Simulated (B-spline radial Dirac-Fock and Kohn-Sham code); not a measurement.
Cf⁵⁺: M5-N45N45 lines in intermediate coupling

System: californium as Cf⁵⁺, configuration [Rn] 5f7.

Input file task.json (cfg lists n, l and occupation; rrms is the nuclear radius in fm):

```json
{"items": [{
  "Z": 98,
  "q": 5,
  "cfg": [[1, 0, 2], [2, 0, 2], [2, 1, 6], [3, 0, 2], [3, 1, 6], [3, 2, 10], [4, 0, 2], [4, 1, 6], [4, 2, 10], [4, 3, 14], [5, 0, 2], [5, 1, 6], [5, 2, 10], [5, 3, 7], [6, 0, 2], [6, 1, 6]],
  "A": 251,
  "rrms": 5.8435,
  "do": ["binding", "quiet", "double"]
}]}
```

Run with: `python xray_run.py task.json out`

Level of theory: Dirac-Fock energy differences between relaxed states, corrected for Breit and QED terms; a radial B-spline solver. The two-hole levels come from diagonalising the Coulomb interaction among the jj configurations; intensities are independent-particle Coulomb rates. Kinetic energies are from the vacuum level. Correlation and solid-state effects are left out. Open outer shells are spectators and are not coupled to the holes.

```tsv
kinetic energy (eV)	J	leading jj holes (weight)	leading LS term (weight)	intensity (%)
2125.9	0	N4N4 (0.99)	³P0 (0.53)	0.2
2138.9	2	N4N4 (1.00)	³F2 (0.63)	0.5
2193.5	4	N4N5 (1.00)	¹G4 (0.85)	21.4
2194.3	1	N4N5 (1.00)	³P1 (1.00)	6.4
2196.5	2	N4N5 (1.00)	³P2 (0.51)	9.9
2201.7	3	N4N5 (1.00)	³F3 (1.00)	10.4
2244.9	0	N5N5 (0.99)	¹S0 (0.53)	5.6
2255.7	2	N5N5 (1.00)	¹D2 (0.49)	18.9
2260.3	4	N5N5 (1.00)	³F4 (0.85)	26.7
```

The strongest line, by its leading LS label ³F4, lies at 2260.3 eV. The mean weight of the leading component is 1.00 in jj and 0.71 in LS coupling, so jj labels describe these levels better.

Values without a named source are computed, but for edge energies of neutral atoms, which are taken from tables.
